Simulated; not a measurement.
Reactions of C2H8BN (`BN(C)C`).

Calculated with an electronic-structure code (gas phase, PBE0-D4/def2-TZVP geometries, no zero-point term in ΔE). CCSD(T)/CBS is the MP2 limit (def2-TZVPP, def2-QZVPP) plus CCSD(T) − MP2 in def2-TZVPP, frozen cores. This one scheme is used for every species. DFT in def2-TZVPP. Open shells (•) are unrestricted, without spin–orbit coupling. For As outer-core shells are correlated without core-valence functions, which leaves a few kJ/mol of doubt a bond. Scalar relativity is left out up to krypton. One conformer a species, not always the lowest.

| reaction | MP2/CBS(def2) (kcal/mol) | CCSD/CBS(def2) (kcal/mol) | ωB97X-V (kcal/mol) | PBE0-D4 (kcal/mol) | CCSD(T)/CBS(def2) (kcal/mol) |
| --- | --- | --- | --- | --- | --- |
| `BN(C)C` → `[CH3]`• + `B[N]C`• | 107.1 | 95.8 | 96.5 | 92.6 | 98.3 |
| `BN(C)C` + `[SiH3]C[AsH2]` → `B[AsH]C[SiH3]` + `CNC` | 32.8 | 32.6 | 33.2 | 32.4 | 32.7 |
| `BN(C)C` → `[BH2]`• + `C[N]C`• | 146.7 | 137.0 | 137.7 | 136.1 | 140.1 |
| `BN(C)C` + `OC([SiH3])S` → `CSC(O)[SiH3]` + `BNC` | -6.2 | -5.4 | -5.5 | -5.9 | -5.5 |

Largest T1 diagnostic: 0.024, for `B[N]C`•.

Wall-clock times of runs on species here (3 to 13 atoms): PBE0-D4/def2-TZVPP single point (11 runs), 0.35 to 6 s each; PBE0-D4/def2-TZVP vibrational analysis (9 runs), 1.7 s to 5 min each. They ran on 2 to 4 threads of various AMD EPYC and Arm Neoverse processors (where recorded). Some hosts were shared, so the times are rough. The program was a development build.
